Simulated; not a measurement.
All-electron atom: Gd in [Xe] 4f7 5d1 6s2 (the NIST ground configuration).

Method: Dirac Kohn-Sham, PBE, spin-unpolarised, spherical densities, point nucleus; open shells are shared between the two j in proportion to 2j + 1; speed of light set to 1370.36 atomic units (10 times the physical value, a model run); computed with a radial shooting solver on a logarithmic mesh with Libxc functionals.

Energy parts (eV):
part                      energy
total                 -294625.58
kinetic                294760.16
electron-nucleus      -699206.26
Hartree                116322.35
exchange-correlation    -6501.83

Orbitals (lengths in bohr, moments of r in powers of bohr; <r^-3> diverges for s and p1/2):
orbital,occ.,eigenvalue (eV),<r^-3>,<1/r>
1s1/2,2,-47105.82,-,63.53
2s1/2,2,-7504.912,-,14.77
2p1/2,2,-7140.011,-,14.79
2p3/2,4,-7133.961,8956,14.78
3s1/2,2,-1656.434,-,5.568
3p1/2,2,-1494.125,-,5.508
3p3/2,4,-1492.897,1824,5.504
3d3/2,4,-1190.719,311.9,5.402
3d5/2,6,-1190.410,311.5,5.401
4s1/2,2,-327.4892,-,2.375
4p1/2,2,-263.9969,-,2.282
4p3/2,4,-263.7265,402.2,2.280
4d3/2,4,-150.6480,57.99,2.076
4d5/2,6,-150.5911,57.92,2.075
4f5/2,3,-13.0295,8.679,1.573
4f7/2,4,-13.0212,8.676,1.573
5s1/2,2,-43.7258,-,0.9223
5p1/2,2,-26.5607,-,0.8139
5p3/2,4,-26.5241,54.54,0.8134
5d3/2,0.4,-3.2937,3.092,0.4967
5d5/2,0.6,-3.2908,3.087,0.4965
6s1/2,2,-3.7849,-,0.2941
6p1/2,0,-1.4476,-,0.2205
6p3/2,0,-1.4455,3.130,0.2203

The highest occupied level is 5d5/2 at -3.291 eV. The density falls to 0.001 e/bohr^3 at r = 5.34 bohr.

Cost: the run behind this took 0.18 s on one thread (processor not recorded).
